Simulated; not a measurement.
Mulliken charges of C3H4BrF (`FC/C=C/Br`) from ωB97M-V/def2-TZVPP (PBE0-D4/def2-TZVP geometry).

```json
{"atom": "F1", "x (Å)": "-1.165", "y (Å)": "-1.802", "z (Å)": "0.483", "charge (e)": "-0.228"}
{"atom": "C2", "x (Å)": "-0.977", "y (Å)": "-0.429", "z (Å)": "0.504", "charge (e)": "0.071"}
{"atom": "C3", "x (Å)": "0.035", "y (Å)": "-0.035", "z (Å)": "-0.512", "charge (e)": "-0.126"}
{"atom": "C4", "x (Å)": "1.145", "y (Å)": "0.598", "z (Å)": "-0.175", "charge (e)": "-0.102"}
{"atom": "Br5", "x (Å)": "2.435", "y (Å)": "1.161", "z (Å)": "-1.414", "charge (e)": "-0.020"}
{"atom": "H6", "x (Å)": "-1.947", "y (Å)": "0.031", "z (Å)": "0.287", "charge (e)": "0.093"}
{"atom": "H7", "x (Å)": "-0.663", "y (Å)": "-0.142", "z (Å)": "1.511", "charge (e)": "0.078"}
{"atom": "H8", "x (Å)": "-0.177", "y (Å)": "-0.279", "z (Å)": "-1.548", "charge (e)": "0.120"}
{"atom": "H9", "x (Å)": "1.402", "y (Å)": "0.851", "z (Å)": "0.846", "charge (e)": "0.116"}
```

**Question.** By hand: the dipole of these point charges (1 e Å = 4.8032 D).

**Answer.** Σ q r = (-0.065, 0.358, 0.093) e Å, of length 0.376 e Å = 1.81 D.

**Question.** How does the dipole of the full density compare? (An estimate is asked.)

**Answer.** Computed: (-0.133, 0.273, 0.150) e Å, 1.63 D; the point charges give 1.11 times that, at 19° from its direction.

Point charges leave out the atoms' own dipoles, such as those of lone pairs, and Mulliken's split depends on the basis, so the two needn't agree.

Wall-clock times of runs on this molecule (9 atoms): PBE0-D4/def2-TZVPP single point, 2.6 s; B97M-V/def2-TZVPP single point, 6.5 s; wB97M-V/def2-TZVPP single point, 8 s; PBE0-D4/def2-TZVP relaxation, 31 s; PBE0-D4/def2-TZVP vibrational analysis, 1.9 min. They ran on 4 threads of AMD EPYC 7B13. The hosts were shared, so the times are rough. The program was a development build.
